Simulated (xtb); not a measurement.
football cage [(HSn)11(benzylSn)O14(OH)6]2+, six-coordinate site (charge 2, multiplicity 1), GFN2-xTB (xtb). The run did not converge; its last values are not results.

```
xtb start.xyz --ohess tight --gfn 2 --chrg 2 --uhf 0 --iterations 400

# start.xyz
63

Sn     1.973900     0.187600    -0.574900
Sn     0.372500     2.937100    -0.571800
Sn    -2.792500     2.939300    -0.587700
Sn    -4.314400     0.215400    -0.573100
Sn    -2.775100    -2.521900    -0.589600
Sn     0.374300    -2.510400    -0.572000
O      1.202700     1.586300     0.814300
O     -1.185800     2.976200     0.809000
O     -3.584900     1.601000     0.833400
O     -3.585800    -1.171600     0.824100
O     -1.210100    -2.547300     0.822900
O      1.198900    -1.161100     0.820700
Sn     0.597900     0.223400     2.286900
Sn    -2.125400     1.795000     2.303500
Sn    -2.113200    -1.376600     2.296700
O     -1.197600     0.227200     1.262000
O     -0.401200     1.599400     3.502500
O     -2.794100     0.219000     3.510400
O     -0.405300    -1.169700     3.506900
O      1.164000     1.602500    -1.957800
O     -1.209300     2.971300    -1.972400
O     -3.579700     1.568000    -1.971900
O     -3.580200    -1.150400    -1.984300
O     -1.197900    -2.541100    -1.968800
O      1.204800    -1.181100    -1.959200
Sn    -0.295900     1.806300    -3.445400
Sn    -3.024100     0.196000    -3.428400
Sn    -0.277900    -1.358300    -3.433800
O     -1.193600     0.206800    -2.411300
O     -1.999000     1.602000    -4.667900
O     -1.996900    -1.165100    -4.651000
O      0.396500     0.200700    -4.670600
H      3.663400     0.225300    -0.582100
H      1.235300     4.419300    -0.556100
H     -3.629800     4.430700    -0.597600
H     -6.056200     0.212100    -0.553600
H     -3.625100    -3.970600    -0.574700
H      1.248200    -4.016500    -0.562400
H     -2.854800     3.079200     3.130200
H     -2.837000    -2.636900     3.140000
H     -0.176100     1.990500     4.351400
H     -3.252200     0.233700     4.349000
H     -0.158600    -1.570600     4.368600
H      0.462000     3.087600    -4.312500
H     -4.502300     0.205000    -4.286700
H      0.461200    -2.650600    -4.306300
H     -2.223000     1.991500    -5.509000
H     -2.223000    -1.547500    -5.502200
H      0.858900     0.201500    -5.513100
C      2.492300     0.221700     3.373500
C      3.674300    -0.395200     2.658200
C      3.936800    -1.769400     2.782300
C      5.028900    -2.333700     2.099500
C      5.846300    -1.524900     1.298700
C      5.577800    -0.164800     1.176600
C      4.512300     0.373000     1.851100
H      2.340600    -0.310100     4.335200
H      2.748000     1.255700     3.651400
H      3.344400    -2.404700     3.403000
H      5.255000    -3.395700     2.232500
H      6.703900    -1.952000     0.778400
H      6.209000     0.449400     0.549400
H      4.293700     1.461400     1.726000
```

The last lines of the output:

```
       108        2.0000           -0.5872829             -15.9808
       109        2.0000           -0.5811970             -15.8152 (HOMO)
       110                         -0.5326606             -14.4944 (LUMO)
       111                         -0.5242723             -14.2662
       112                         -0.5202707             -14.1573
       113                         -0.5105688             -13.8933
       114                         -0.5027668             -13.6810
       ...                                ...                  ...
       240                          2.0221338              55.0251
      -------------------------------------------------------------
                  HL-Gap            0.0485364 Eh            1.3207 eV
             Fermi-level           -0.5569280 Eh          -15.1548 eV


         :::::::::::::::::::::::::::::::::::::::::::::::::::::
         ::                     SUMMARY                     ::
         :::::::::::::::::::::::::::::::::::::::::::::::::::::
         :: total energy            -132.775885300430 Eh    ::
         :: gradient norm              0.154406061951 Eh/a0 ::
         :: HOMO-LUMO gap              1.320742586592 eV    ::
         ::.................................................::
         :: SCC energy              -133.260429864308 Eh    ::
         :: -> isotropic ES            0.715704726426 Eh    ::
         :: -> anisotropic ES         -0.124381249449 Eh    ::
         :: -> anisotropic XC          0.011443483537 Eh    ::
         :: -> dispersion             -0.149886839601 Eh    ::
         :: repulsion energy           0.484544563877 Eh    ::
         :: add. restraining           0.000000000000 Eh    ::
         :: total charge               1.999999505292 e     ::
         :::::::::::::::::::::::::::::::::::::::::::::::::::::

last geometry written to: xtblast.xyz

########################################################################
[ERROR] Program stopped due to fatal error
-7- Geometry optimization failed
-6- xtb_geoopt: Trying to recover from failed geometry optimization
-5- xtb_geoopt: Geometry optimization did not converge
-4- optimizer_ancopt: Could not relax/optimize structure
-3- optimizer_relax: SCF not converged, aborting...
-2- xtb_calculator_singlepoint: Electronic structure method terminated
-1- scf: Self consistent charge iterator did not converge
########################################################################
```
